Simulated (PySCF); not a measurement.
Finite-field polarisability of Se⁻ (selenium, charge -1)

[Ar] 3d10 4s2 4p5, 2P determinant. Computed with PySCF 2.14 in aug-cc-pVTZ-DK (7s6p4d2f, 59 functions), with scalar relativity by spin-free X2C-1e. Frozen: [Ar] 3d10. Energy changes in a uniform field (μhartree):

```json
{"axis": "x", "F (au)": "0.0022", "HF": "-101.653", "MP2": "-109.412", "CCSD": "-109.553", "CCSD(T)": "-111.489"}
{"axis": "x", "F (au)": "0.0044", "HF": "-406.774", "MP2": "-437.857", "CCSD": "-438.446", "CCSD(T)": "-446.206"}
{"axis": "y", "F (au)": "0.0018", "HF": "-95.024", "MP2": "-104.117", "CCSD": "-103.737", "CCSD(T)": "-106.658"}
{"axis": "y", "F (au)": "0.0036", "HF": "-380.382", "MP2": "-416.778", "CCSD": "-415.294", "CCSD(T)": "-426.997"}
{"axis": "z", "F (au)": "0.0018", "HF": "-95.024", "MP2": "-104.117", "CCSD": "-103.737", "CCSD(T)": "-106.658"}
{"axis": "z", "F (au)": "0.0036", "HF": "-380.382", "MP2": "-416.778", "CCSD": "-415.294", "CCSD(T)": "-426.997"}
```

Task: Derive α along x at CCSD(T) from the two fields.

Result: With ΔE = −αF²/2 − γF⁴/24, α = −(16 ΔE(F) − ΔE(2F))/(6F²) = 46.06 bohr³.

Task: And the mean polarisability at each level?

Result: HF 53.09, MP2 57.90, CCSD 57.77, CCSD(T) 59.23 bohr³.

The polarisability of an anion needs two sets of diffuse s and p functions; this basis lacks them, so these values show the method and not the converged property.

The PySCF run behind this took 21 s on one thread of Arm Neoverse V1. The host was shared with other jobs. Work shared with other runs, such as the integrals, isn't counted.
